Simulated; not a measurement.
Start from `S=C[SiH2]Br` and change one atom or group to get `O[SiH2]C=S`.

PBE0-D4/def2-TZVP geometries, multiplicity 1. Each molecule was computed in one conformer, which needn't be the lowest.

Scalar relativity is left out up to krypton.

| property | `S=C[SiH2]Br` |
| --- | --- |
| LUMO energy (PBE/def2-TZVPP) / eV | -4.11 |
| HOMO–LUMO gap (ωB97M-V/def2-TZVPP) / eV | 8.04 |
| HOMO energy (PBE0/def2-TZVPP) / eV | -6.88 |
| ideal-gas entropy at 298 K and 1 bar (rigid rotor, harmonic PBE0-D4/def2-TZVP) / J/(mol·K) | 348 |
| LUMO energy (ωB97M-V/def2-TZVPP) / eV | -0.99 |
| LUMO energy (PBE0/def2-TZVPP) / eV | -3.18 |

Task: Give the same properties after the change, and the shifts. (An estimate is asked.)

Result: The calculation gave: 
```csv
property,`O[SiH2]C=S`,shift
LUMO energy (PBE/def2-TZVPP) / eV,-3.93,0.18
HOMO–LUMO gap (ωB97M-V/def2-TZVPP) / eV,8.25,0.21
HOMO energy (PBE0/def2-TZVPP) / eV,-6.89,-0.01
"ideal-gas entropy at 298 K and 1 bar (rigid rotor, harmonic PBE0-D4/def2-TZVP) / J/(mol·K)",317,-31
LUMO energy (ωB97M-V/def2-TZVPP) / eV,-0.81,0.18
LUMO energy (PBE0/def2-TZVPP) / eV,-3.01,0.17
```

The zero-point energy changes by 34.9 kJ/mol with +3 modes. Modes under 60 cm⁻¹, often nearly free rotors, make the harmonic entropy too high.

Spin–orbit coupling is left out; it splits and shifts lone-pair levels of the heavy atoms by tenths of an eV.

Wall-clock times of runs on species here (7 to 8 atoms): PBE0-D4/def2-TZVPP single point (2 runs), 3.6 to 5.5 s each; B97M-V/def2-TZVPP single point (2 runs), 12 to 16 s each; PBE0-D4/def2-TZVP relaxation (2 runs), 33 to 42 s each; PBE0-D4/def2-TZVP vibrational analysis (2 runs), 2.2 to 3 min each. They ran on 2 threads of Arm Neoverse V1. The hosts were shared with other jobs. The program was a development build.
